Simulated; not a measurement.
Kinetic energies: the exact non-interacting value of the Kohn-Sham orbitals and orbital-free approximations, as 100 (|E| - |E exact|)/|E exact|, negative where the magnitude is too small. Species: Pb3+ [Xe] 4f14 5d10 6s1; Mg [Ne] 3s2; Yb2+ [Xe] 4f14; Ra+ [Rn] 7s1. All-electron calculation, non-relativistic Kohn-Sham, exchange-only B88, spin-polarised, spherical densities, point nucleus. Program: a radial shooting solver on a logarithmic mesh with Libxc functionals. Every spin shell is full or empty, so the densities are truly spherical. Functionals are evaluated on that one density, not self-consistently.

functional	Pb3+	Mg	Yb2+	Ra+
exact (hartree)	19522.4	199.632	13391.7	23094.2
Thomas-Fermi	-4.58	-7.94	-4.89	-4.46
TF + vW	+30.53	+58.29	+32.19	+29.82
TF + vW/9	-0.67	-0.58	-0.77	-0.65
TF + vW/5	+2.45	+5.31	+2.53	+2.39
LC94	+0.03	+0.06	-0.05	+0.04
APBEK	+0.05	+0.20	-0.02	+0.06
revAPBEK	+0.18	+0.62	+0.13	+0.19
Perdew 92	-0.67	-0.57	-0.76	-0.65
Pearson	-0.83	-2.01	-0.94	-0.79
LKT	+15.77	+34.05	+16.70	+15.36
PG1	+12.29	+27.80	+13.02	+11.96
DePristo-Kress	-0.19	-0.13	-0.26	-0.19
Ernzerhof	-0.47	+0.17	-0.54	-0.45

Cost: 4 timed runs behind this took 0.18 to 0.46 s of wall time each, on one thread (processor not recorded).
